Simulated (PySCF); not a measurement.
## Radial density of Am⁸⁰⁺ (americium, charge +80)

M06-2X, [Ne] 3s2 3p3, high-spin 4S determinant. All numbers are calculated (PySCF 2.14, the spin-free X2C one-electron Hamiltonian (Gaussian nucleus), in an uncontracted even-tempered set (16 s from 30 bohr⁻², ratio 2.5; 13 p from 38 bohr⁻², ratio 2.5; 4 d from 140 bohr⁻², ratio 2.7; 4 f from 220 bohr⁻², ratio 2.7)).

```csv
r (bohr),4πr²ρ (e/bohr),4πr²(ρα − ρβ)
0.0155,114.0,6.2063
0.0261,138.4,11.2030
0.0439,159.2,5.2686
0.0739,68.73,3.8083
0.124,51.55,27.6968
0.209,10.43,6.5388
0.352,0.09646,0.0614
```

Densities and radii are taken from the X2C orbitals without a picture-change correction, which distorts them close to the nucleus.

Spin-orbit coupling, which splits the p, d and f shells strongly at this Z, is absent. Spin-orbit coupling is strong in this species (close to jj coupling), so the high-spin LS determinant is a model state, not a physical level.
